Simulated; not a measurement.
Q: The mendelevium ion Md4+, configuration [Rn] 5f11. Method: Dirac Kohn-Sham, PBE, spin-unpolarised, spherical densities, finite nucleus; open shells fill j = l - 1/2 first; Fermi nuclear charge, rms radius 5.89 fm (estimated from 0.836 A^(1/3) + 0.57 fm); computed with a radial shooting solver on a logarithmic mesh with Libxc functionals. Some entries of the table are withheld. Estimate them.

orbital  occ.  eigenvalue (hartree)  <1/r> (bohr^-1)  <r> (bohr)
1s1/2       2             -5358.513            146.4     0.01181
2s1/2       2             -1039.602            37.89     0.04866
2p1/2       2             -1007.511            37.99         (1)
2p3/2       4             -781.2040            25.42         (2)
3s1/2       2             -271.2554            13.61      0.1274
3p1/2       2             -256.1774            13.55      0.1188
3p3/2       4             -202.7753            10.21      0.1394
3d3/2       4             -179.0435            10.11      0.1196
3d5/2       6             -168.8642            9.509      0.1255
4s1/2       2             -73.95231            5.839      0.2746
4p1/2       2             -66.87964            5.737      0.2712
4p3/2       4             -52.31694            4.594      0.3103
4d3/2       4             -41.15937            4.422         (3)
4d5/2       6             -38.58890            4.209         (4)
4f5/2       6             -23.88762            3.974      0.2970
4f7/2       8             -23.16921            3.894      0.3023
5s1/2       2             -18.39726            2.657      0.5565
5p1/2       2             -15.44768            2.547      0.5722
5p3/2       4             -11.63787            2.108      0.6536
5d3/2       4              -7.31423            1.892      0.7114
5d5/2       6              -6.74960            1.806      0.7387
6s1/2       2              -3.93409            1.125       1.204
6p1/2       2              -3.01735            1.013       1.319
6p3/2       4              -2.36453           0.8339       1.549
5f5/2       6              -1.96729            1.333      0.9882
5f7/2       5              -1.87958            1.297       1.015

A: 
(1) 2p1/2 <r> (bohr): 0.03877
(2) 2p3/2 <r> (bohr): 0.05031
(3) 4d3/2 <r> (bohr): 0.3037
(4) 4d5/2 <r> (bohr): 0.3148

The run behind this took 0.25 s (wall time) on one thread (processor not recorded).
